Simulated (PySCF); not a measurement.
From one molecule to another.

First species: C4H11F3N2Si.
Cartesian coordinates in Å at the GFN2-xTB level; atoms count from 1:
```
atom  x, y, z in Å
C1     2.8770   -0.5880   -0.2198
N2     1.9606   -0.5352    0.8976
Si3    0.3933    0.1741    0.8281
C4     0.2614    2.0112    0.3458
N5    -0.3374   -0.6979   -0.4867
C6    -1.5927   -0.3286   -1.0563
C7    -2.7823   -0.6822   -0.1618
F8    -2.8114    0.0377    0.9684
F9    -3.9570   -0.4686   -0.7797
F10   -2.7720   -1.9723    0.2054
H11    2.3033   -0.7253   -1.1325
H12    3.4729    0.3264   -0.3188
H13    3.5590   -1.4327   -0.1019
H14    2.4536   -0.4503    1.7721
H15   -0.1584   -0.0572    2.1664
H16    0.5494    2.1784   -0.6894
H17    0.9138    2.6183    0.9666
H18   -0.7473    2.3905    0.4796
H19   -0.2147   -1.6998   -0.4578
H20   -1.7580   -0.8335   -2.0154
H21   -1.6221    0.7520   -1.2105
```

Second species: C7H8O2Si.
InChI=1S/C7H8O2Si/c1-2-9-10-7-5-3-4-6-8/h6H,2,10H2,1H3

Levels: PBE0/pcSseg-1 for dipole moment, HOMO energy, LUMO energy and HOMO–LUMO gap; GFN2-xTB for rotational constant A and rotational constant C. Geometries: GFN2-xTB. Each structure is a single optimised conformer of the isolated species, non-relativistic unless stated; the electronic structure was computed with PySCF and density fitting.

The conformers computed, where there is a choice (atom-mapped SMILES and torsion angles):
- `[CH3:1][NH:2][Si@@H:3]([CH3:4])[NH:5][CH2:6][C:7]([F:8])([F:9])[F:10]`: C1–N2–Si3–C4 -59°, N2–Si3–N5–C6 -171°, Si3–N5–C6–C7 -74°, N5–C6–C7–F8 67°
- `[CH3:1][CH2:2][O:3][SiH2:4][C:5]#[C:6][C:7]#[C:8][CH:9]=[O:10]`: C1–C2–O3–Si4 -179°, C2–O3–Si4–C5 -57°

Values for the first species:

```
Dipole moment         : 2.64 D
HOMO energy           : -6.73 eV
LUMO energy           : 1.17 eV
HOMO–LUMO gap         : 7.90 eV
Rotational constant A : 2.198 GHz
Rotational constant C : 0.529 GHz
```

(1) Estimate the same properties for the second species, and the change in each.

Results:

(1) 
```
             property      first     second  second less first
        dipole moment     2.64 D     2.75 D            +0.11 D
          HOMO energy   -6.73 eV   -8.04 eV           -1.31 eV
          LUMO energy    1.17 eV   -2.79 eV           -3.96 eV
        HOMO–LUMO gap    7.90 eV    5.25 eV           -2.65 eV
rotational constant A  2.198 GHz  2.342 GHz         +0.144 GHz
rotational constant C  0.529 GHz  0.282 GHz         -0.247 GHz
```

On the first: The dipole matches unit charges of opposite sign 0.55 Å apart (1 e·Å = 4.8032 D).

On the second: The dipole matches unit charges of opposite sign 0.57 Å apart (1 e·Å = 4.8032 D).

Timing: of two timed runs behind this (PBE0/pcSseg-1 NMR shielding; inputs of 18 to 21 atoms), the shorter took 48 s of wall time and the longer 69 s, on one thread of Arm Neoverse V1 or Intel Xeon Platinum 8259CL. The hosts were shared with other jobs, which can slow a run.
